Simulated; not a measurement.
**Question.** Predict a relaxed structure of diborane mono Et (C2H10B2), charge 0, singlet, at PBE-D4/def2-SVP.

**Answer.** 
```xyz
14

B    -1.040   -0.172   -0.124
C    -0.174    1.150   -0.231
C     1.335    1.056    0.012
H    -2.242   -0.136   -0.308
H    -0.836   -0.833    1.048
B    -0.375   -1.787    0.261
H     0.813   -1.923    0.461
H    -1.139   -2.726    0.316
H    -0.548   -1.178   -0.896
H    -0.635    1.889    0.465
H    -0.381    1.585   -1.237
H     1.823    0.363   -0.705
H     1.836    2.040   -0.089
H     1.564    0.673    1.028
```
Point group Cs (tolerance 0.1 Å). This is one stationary point.

Time and hardware: the PBE-D4/def2-SVP relaxation behind this (14 atoms in its input) needed 5.5 s (wall time) on 4 threads of Arm Neoverse V2. The host was shared, so the time is rough. The program was a development build.
